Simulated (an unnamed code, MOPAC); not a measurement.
Species: WO$_{2}$F (charge +1, singlet). SMILES: [O]=[W+](=[O])[F]
Geometry: optimised at B3LYP-D3(BJ)/def2-TZVP (unnamed code).

Unscaled harmonic wavenumbers (cm⁻¹) in rising order, each level at its own minimum reached from this structure; the order of modes can differ between levels, and a negative number is imaginary. B3LYP-D3(BJ)/def2-TZVP (unnamed code): 248, 267, 390, 760, 1039, 1090.

PM6 (MOPAC): 207, 230, 303, 656, 935, 941. Zero-point energy 4.7 against 5.4 kcal/mol; where all levels lie over 400 cm⁻¹, the wavenumbers are on average 0.876 times those of B3LYP-D3(BJ)/def2-TZVP.

PM7 (MOPAC): 140, 204, 252, 753, 1192, 1288. Zero-point energy 5.5 against 5.4 kcal/mol; where all levels lie over 400 cm⁻¹, the wavenumbers are on average 1.107 times those of B3LYP-D3(BJ)/def2-TZVP.

HF/6-31G* with LANL2DZ past Ar (unnamed code): 236, 275, 419, 852, 1138, 1214. Zero-point energy 5.9 against 5.4 kcal/mol; where all levels lie over 400 cm⁻¹, the wavenumbers are on average 1.110 times those of B3LYP-D3(BJ)/def2-TZVP.

B3LYP/6-31G* with LANL2DZ past Ar (unnamed code): 257, 274, 391, 795, 1041, 1087. Zero-point energy 5.5 against 5.4 kcal/mol; where all levels lie over 400 cm⁻¹, the wavenumbers are on average 1.015 times those of B3LYP-D3(BJ)/def2-TZVP.
